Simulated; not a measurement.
## Two structures, one formula

The two ends of one reaction step of CH₃BBrFO, singlet (PBE0-D4/def2-TZVP).

A:

| atom | x (Å) | y (Å) | z (Å) |
| --- | --- | --- | --- |
| B1 | -0.6881 | -0.3309 | 0.3759 |
| Br2 | 2.4508 | -0.9377 | -1.0069 |
| O3 | -0.3977 | 0.3760 | 1.4562 |
| C4 | -0.7219 | 1.1549 | 0.1791 |
| H5 | 1.6744 | -2.1200 | -1.1477 |
| F6 | -0.8221 | -1.5930 | 0.0532 |
| H7 | 0.1355 | 1.7099 | -0.1892 |
| H8 | -1.6308 | 1.7407 | 0.2795 |

B:

B1  (0.519, -1.113, 0.294)
Br2  (1.802, -2.123, 1.300)
O3  (0.465, 0.208, 0.456)
C4  (-0.455, 1.031, -0.249)
H5  (-1.088, 0.448, -0.919)
F6  (-0.280, -1.766, -0.537)
H7  (0.112, 1.763, -0.825)
H8  (-1.076, 1.553, 0.480)
(Å)

Computed with an electronic-structure code (basis: def2-TZVPP); correlated methods freeze the cores. Filled d shells of the heavier atoms are correlated. The def2 sets are not built for correlating such inner shells, so the correlated values are less sure here. B3LYP uses VWN-RPA correlation.

Q: Which structure is lower at CCSD(T), and by how much? (An estimate is asked for; the value comes from the calculation.)

A: By the calculation: B, by 2.583 eV (electronic energy, against the other). By their contacts, A is a complex of CH₂BFO ([F][B]1[CH2][O]1) + HBr and B is CH₃BBrFO ([CH3][O][B]([F])[Br]).

All methods give the same order:

```csv
method,E(B) − E(A) (eV)
SPW92,-2.691
PBE-D4,-2.458
BLYP-D4,-2.430
r2SCAN-D4,-2.591
B97M-V,-2.513
PBE0-D4,-2.611
B3LYP-D4,-2.565
r2SCAN0-D4,-2.693
BHLYP-D4,-2.748
CAM-B3LYP-D4,-2.628
wB97X-V,-2.599
wB97M-V,-2.570
B2PLYP,-2.576
PBE-QIDH,-2.700
RPA on PBE,-2.487
HF,-2.798
MP2,-2.615
CCSD,-2.615
CCSD(T),-2.583
```

The T1 diagnostic stays at or below 0.012.

Labels in which every atom is bracketed show which atoms are joined, not bond orders.

For scale, one of the runs: CCSD(T)/def2-TZVPP, 214 basis functions, launched by `dft run in.yaml --threads 4 --pin off --events-out ev --progress --plain --max-ram 9574MiB`. The run took 100 s on 4 CPU threads of an Intel Xeon (shared host), with 3.4 GiB of host memory at its peak.
